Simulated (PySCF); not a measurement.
# Ionising AtC

r²SCAN; At def2-SVPD with ECP60, C def2-SVPD; scalar-relativistic core potentials (PySCF 2.14). Neutral (UKS): doublet (π ↑), Re = 2.161 Å, ωe = 578 cm⁻¹, De = 2.73 eV, HOMO -5.48 eV, LUMO -4.56 eV.

AtC⁺ (UKS): singlet (closed shell), Re = 2.025 Å, ωe = 752 cm⁻¹. The energies at the minima are -300.46885 hartree for AtC and -300.15561 for AtC⁺.

**Question.** Work out the adiabatic ionisation energy, without and with harmonic zero-point energies (1 hartree = 27.2114 eV, 1 eV = 8065.5 cm⁻¹), and the change of the bond length.

**Answer.** At r²SCAN: 0.31324 hartree = 8.524 eV between the minima; the zero-point term (752.0 − 578.0)/2 cm⁻¹ = +0.011 eV makes it 8.534 eV. Re changes by -13.6 pm against the neutral. The electron leaves a π orbital, and the shorter bond of the ion fits an antibonding orbital, or a change in how ionic the bond is.

AtC⁻ (UKS): triplet (π ↑↑), Re = 2.403 Å, ωe = 356 cm⁻¹. The energies at the minima are -300.46885 hartree for AtC and -300.54231 for AtC⁻.

**Question.** Work out the adiabatic electron affinity, without and with harmonic zero-point energies (1 hartree = 27.2114 eV, 1 eV = 8065.5 cm⁻¹), and the change of the bond length.

**Answer.** At r²SCAN: 0.07346 hartree = 1.999 eV between the minima; the zero-point term (578.0 − 356.0)/2 cm⁻¹ = +0.014 eV makes it 2.013 eV. Re changes by +24.2 pm against the neutral. The electron enters a π orbital, and the longer bond of the ion fits an antibonding orbital, or a change in how ionic the bond is.

These are scalar-relativistic numbers at best; spin–orbit coupling would shift them, the dissociation energy most. The highest Kohn–Sham level is positive in this anion. Much of that is self-interaction error, but it also means that the finite basis helps to hold the extra electron. States were picked by a PBE0 search and need not be the measured ground states.
